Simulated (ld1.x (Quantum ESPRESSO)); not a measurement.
# americium ultrasoft: all-electron and pseudo phase curves

ld1.x (Quantum ESPRESSO) 7.5 input, shortened:

```
&input
   title='Am', zed=95., rel=2, dft='PBE', iswitch=3,
   config='[Rn] 5f7 6d0 7s1 7p0', rel_dist='average'
 /
 &inputp
   pseudotype=3, tm=.true., lloc=-1, rcloc=3.15,
   nlcc=.true.,
   which_augfun='PSQ', rmatch_augfun_nc=.true.
 /
8
6S  1  0   2.00   0.00  2.35  2.50  0.0
7S  2  0   1.00   0.00  2.35  2.50  0.0
6P  2  1   6.00   0.00  2.65  3.30  0.0
7P  3  1   0.00   0.00  2.65  3.30  0.0
6D  3  2   0.00   0.00  3.65  4.20  0.0
6D  3  2   0.00  -0.20  3.65  4.20  0.0
5F  4  3   7.00   0.00  1.75  1.85  0.0
5F  4  3   0.00   2.35  1.75  1.85  0.0
 &test
   configts(1)='5f7 6s2 6p6 6d0 7s1 7p0'
 /
```

Open shells are filled in proportion to 2j + 1 (rel_dist='average').

The phase is arctan(r·u′/u) with u = r·R(r), unwrapped; energies in Ry, scanned from -6 to 5 Ry. A pole is an energy at which the radial function vanishes at the test radius. The pseudo phase is shifted by a multiple of π to meet the all-electron one at the reference energy, and phase errors are pseudo minus all-electron; the curves can meet again beyond the range given. Levels narrower than the energy grid can be missing from the lists of poles. n/a: not evaluated, since a narrow level or a reset projector energy made the automatic matching unsafe.

```json
{"channel": "s", "radius (bohr)": "4.55", "reference energy (Ry)": "-0.66", "poles, all-electron": "-0.29, 2.53", "poles, pseudo": "-0.29, 2.37", "unbroken range about the reference energy with phases within 0.05 rad": "n/a", "phase error 1 Ry above the reference energy (rad)": "n/a"}
{"channel": "p1/2", "radius (bohr)": "4.55", "reference energy (Ry)": "-0.43", "poles, all-electron": "-2.73, 0.22, 3.20", "poles, pseudo": "-2.73, 0.25, 3.13, 4.76", "unbroken range about the reference energy with phases within 0.05 rad": "below 0.9", "phase error 1 Ry above the reference energy (rad)": "+0.019"}
{"channel": "p3/2", "radius (bohr)": "4.55", "reference energy (Ry)": "-0.36", "poles, all-electron": "-1.95, 0.56, 3.76", "poles, pseudo": "-1.95, 0.43, 2.06", "unbroken range about the reference energy with phases within 0.05 rad": "below 0.5", "phase error 1 Ry above the reference energy (rad)": "-0.077"}
{"channel": "d3/2", "radius (bohr)": "4.55", "reference energy (Ry)": "-0.52", "poles, all-electron": "-0.38, 1.70", "poles, pseudo": "-0.38, 0.68", "unbroken range about the reference energy with phases within 0.05 rad": "below 0.2", "phase error 1 Ry above the reference energy (rad)": "-1.279"}
{"channel": "d5/2", "radius (bohr)": "4.55", "reference energy (Ry)": "-0.48", "poles, all-electron": "-0.31, 1.80", "poles, pseudo": "-0.31, 0.97, 4.02", "unbroken range about the reference energy with phases within 0.05 rad": "below 0.3", "phase error 1 Ry above the reference energy (rad)": "-0.559"}
{"channel": "f5/2", "radius (bohr)": "4.55", "reference energy (Ry)": "-0.69", "poles, all-electron": "1.15, 3.75", "poles, pseudo": "1.16, 3.80", "unbroken range about the reference energy with phases within 0.05 rad": "below 4.9", "phase error 1 Ry above the reference energy (rad)": "+0.034"}
{"channel": "f7/2", "radius (bohr)": "4.55", "reference energy (Ry)": "-0.60", "poles, all-electron": "-0.59, 1.17, 3.79", "poles, pseudo": "-0.59, 1.18, 3.84", "unbroken range about the reference energy with phases within 0.05 rad": "below 5.0", "phase error 1 Ry above the reference energy (rad)": "+0.027"}
```

An occupied level of the Bessel-basis test differs from the generator's by 0.03 Ry, so cutoffs and ghosts were not judged.

Phases in the s channel:

```csv
E (Ry),all-electron,pseudo
-6.00,1.475,1.475
-5.74,1.473,1.473
-5.48,1.470,1.470
-5.22,1.467,1.467
-4.96,1.464,1.464
-4.70,1.460,1.460
-4.44,1.456,1.456
-4.18,-1.624,-1.624
-3.92,-1.694,-1.694
-3.66,-1.700,-1.700
-3.40,-1.706,-1.706
-3.14,-1.713,-1.713
-2.88,-1.722,-1.722
-2.62,-1.732,-1.732
-2.36,-1.746,-1.746
-2.10,-1.763,-1.763
-1.84,-1.787,-1.787
-1.58,-1.824,-1.824
-1.32,-1.890,-1.890
-1.06,-2.056,-2.056
-0.80,-3.072,-3.072
-0.54,-4.494,-4.494
-0.28,-4.717,-4.717
-0.02,-4.818,-4.818
0.24,-4.908,-4.910
0.50,-5.042,-5.049
0.76,-5.391,-5.431
1.02,-6.704,-6.829
1.28,-7.460,-7.499
1.54,-7.656,-7.677
1.80,-7.742,-7.759
2.06,-7.794,-7.809
2.32,-7.830,-7.848
2.58,-7.859,-7.881
2.84,-7.886,-7.917
3.10,-7.913,-7.963
3.36,-7.945,-8.042
3.62,-7.987,-8.274
3.88,-8.056,-9.976
4.14,-8.204,-10.739
4.40,-8.787,-10.873
4.66,-10.326,-10.931
4.92,-10.712,-10.966
```

The calculation behind this took 3.6 s on one thread (processor not recorded).
